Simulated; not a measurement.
The mendelevium ion Md53+, configuration [Kr] 4d10 4f2 (the NIST ground configuration).

Calculated with a radial shooting solver on a logarithmic mesh with Libxc functionals: scalar-relativistic Kohn-Sham, PBEsol, spin-polarised, spherical densities, finite nucleus; open shells are filled with parallel spins first (spin-orbit coupling, left out, can overturn this in heavy ions); Fermi nuclear charge, rms radius 5.89 fm (estimated from 0.836 A^(1/3) + 0.57 fm).

Energy parts (hartree):
part                       energy
total                 -33630.3133
kinetic                41741.2022
electron-nucleus      -82030.3489
Hartree                 7100.3185
exchange-correlation    -441.4851

Orbitals (lengths in bohr, moments of r in powers of bohr; r(90%) holds 90 % of the orbital's charge):
orbital  occ.  eigenvalue (hartree)      <r^2>  <1/r>  r(90%)
1s up       1             -5468.619  0.0001988  146.7  0.0221
1s down     1             -5468.619  0.0001988  146.7  0.0221
2s up       1             -1139.281   0.002931  34.65  0.0778
2s down     1             -1139.274   0.002931  34.65  0.0778
2p up       3             -931.0190   0.002774  27.27  0.0779
2p down     3             -931.0120   0.002774  27.27  0.0779
3s up       1             -366.3792    0.01862  12.72   0.187
3s down     1             -366.2267    0.01861  12.72   0.187
3p up       3             -309.4547    0.02069  10.69   0.200
3p down     3             -309.2866    0.02067  10.69   0.199
3d up       5             -267.6222    0.01730  9.785   0.188
3d down     5             -267.4903    0.01728  9.790   0.188
4s up       1             -159.5797    0.07701  5.907   0.371
4s down     1             -159.3707    0.07708  5.903   0.371
4p up       3             -139.5528    0.08887  5.143   0.401
4p down     3             -139.3652    0.08896  5.138   0.401
4d up       5             -123.1019    0.09036  4.730   0.410
4d down     5             -122.9133    0.09048  4.725   0.410
4f up       2             -108.5848    0.07573  4.445   0.384
4f down     0             -108.3504    0.07589  4.442   0.385
5s up       0             -87.99374     0.2366  3.265   0.639
5s down     0             -87.90004     0.2369  3.262   0.639
5p up       0             -79.35281     0.2716  2.929   0.686
5p down     0             -79.27165     0.2720  2.926   0.686

The highest occupied level is 4f up at -2954.7 eV. For comparison, the ionisation energy in NIST's Atomic Spectra Database is 2950 eV (theoretical). In exact Kohn-Sham theory the highest level is minus the ionisation energy, but local and semilocal functionals leave it too shallow, through self-interaction and a potential that decays too fast; potentials with the right tail come closer.

Run time: the run behind this took 0.21 s (wall time) on one thread (processor not recorded).
